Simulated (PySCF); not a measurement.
How methods differ on the ionisation energy of Pa+

Pa+ [Rn] 5f2 7s2 (high-spin determinant) → Pa(2+) [Rn] 5f2 6d1 (high-spin determinant), as a difference of total energies. Computed with PySCF 2.14 in cc-pwCVTZ-X2C (13s12p10d8f4g1h, 202 functions), with the spin-free X2C one-electron Hamiltonian (Gaussian nucleus). Correlated levels: valence: [Xe] 4f14 5d10 frozen; valence and next inner shell: [Kr] 4d10 4f14 frozen. The calculations carry no spin-orbit coupling.

```json
{"method": "UHF", "ionisation energy (eV)": "10.712"}
{"method": "LDA", "ionisation energy (eV)": "12.778"}
{"method": "PBE", "ionisation energy (eV)": "12.289"}
{"method": "PBE0", "ionisation energy (eV)": "11.981"}
{"method": "MP2 (valence)", "ionisation energy (eV)": "12.203"}
{"method": "SCS-MP2 (valence)", "ionisation energy (eV)": "12.148"}
{"method": "MP2 (valence and next inner shell)", "ionisation energy (eV)": "12.499"}
{"method": "SCS-MP2 (valence and next inner shell)", "ionisation energy (eV)": "12.380"}
```

Question: How much does correlation contribute at MP2 (valence and next inner shell)?

Answer: 12.499 − (10.712) = 1.787 eV, measured against UHF.

A first-order spin-orbit estimate (lowest level to lowest level, LS coupling) adds -0.254 eV.

The ground level that NIST lists for one species does not belong to the high-spin term computed here, so part of any gap is the choice of state.

One determinant can mix LS terms or lose the atom's symmetry, so its energy needn't be that of a pure term.

For comparison: 11.9 ± 0.4 eV (semi-empirical (NIST evaluation); NIST Atomic Spectra Database, ionization energies).
